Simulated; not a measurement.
These are the eigenvalues of the occupied orbitals of an atom or ion with whole-number occupations (eV). Calculated with a radial shooting solver on a logarithmic mesh with Libxc functionals: Dirac Kohn-Sham, LDA (Slater exchange, Perdew-Wang correlation), spin-unpolarised, spherical densities, finite nucleus; Fermi nuclear charge, rms radius of each element as measured or else 0.836 A^(1/3) + 0.57 fm.

| orbital | eigenvalue |
|---|---|
| 1s1/2 | -165069.8 |
| 2s1/2 | -32720.31 |
| 2p1/2 | -31798.99 |
| 2p3/2 | -23836.77 |
| 3s1/2 | -8672.247 |
| 3p1/2 | -8229.762 |
| 3p3/2 | -6329.250 |
| 3d3/2 | -5631.894 |
| 3d5/2 | -5285.107 |
| 4s1/2 | -2440.890 |
| 4p1/2 | -2229.026 |
| 4p3/2 | -1699.598 |
| 4d3/2 | -1366.593 |
| 4d5/2 | -1276.322 |
| 4f5/2 | -837.4403 |
| 4f7/2 | -811.5280 |
| 5s1/2 | -644.5991 |
| 5p1/2 | -553.1041 |
| 5p3/2 | -407.8791 |
| 5d3/2 | -274.1448 |
| 5d5/2 | -253.0481 |
| 6s1/2 | -158.9678 |
| 6p1/2 | -128.7827 |
| 6p3/2 | -101.8657 |
| 5f5/2 | -100.6032 |
| 5f7/2 | -96.8290 |

Which element is it, and in what charge state? The configuration may be excited. Open shells, if any, are shared by 2j + 1.

Answer. Z = 106, seaborgium, charge +6: Sg6+ in [Rn] 5f14. The list shows which subshells hold electrons but not how many an open one holds; the 1s level, -6066.2 hartree, gives Z - s = 110.1 by -(Z - s)^2/2, which with screening and relativity narrows Z to a few neighbours, and the depths of the outer levels then fix element, charge and occupations together.

The run behind this took 0.21 s on one thread (processor not recorded).
